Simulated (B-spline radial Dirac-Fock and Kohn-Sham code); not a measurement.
# X-ray scattering factor of Ra³⁴⁺

System: Ra³⁴⁺ in the configuration [Kr] 4d10 4f8.

Method: relativistic Hartree-Fock (Dirac-Fock) wave functions, averaged over the configuration. Computed with a radial atomic solver. f₀ is the Fourier transform of the spherical electron density, S the Waller-Hartree incoherent function, and s = sin θ/λ.

```csv
s (Å⁻¹),f₀,S
0,54.000,0.000
0.05,53.923,0.056
0.1,53.693,0.224
0.15,53.314,0.500
0.2,52.789,0.880
0.25,52.125,1.356
0.3,51.332,1.922
0.35,50.417,2.568
0.4,49.393,3.283
0.45,48.270,4.058
0.5,47.062,4.882
0.6,44.443,6.636
0.7,41.640,8.470
0.8,38.759,10.319
0.9,35.893,12.139
1,33.121,13.897
1.1,30.508,15.579
1.2,28.096,17.179
1.4,23.974,20.142
1.6,20.798,22.835
1.8,18.445,25.302
2,16.716,27.566
2.5,13.869,32.366
3,11.706,36.010
3.5,9.720,38.761
4,8.029,40.907
5,5.861,44.098
6,4.836,46.365
```

f₀ starts at the number of electrons, 54, and has fallen to half at s ≈ 1.25 Å⁻¹. The sum of ⟨r²⟩ over the electrons is 4.179 bohr².
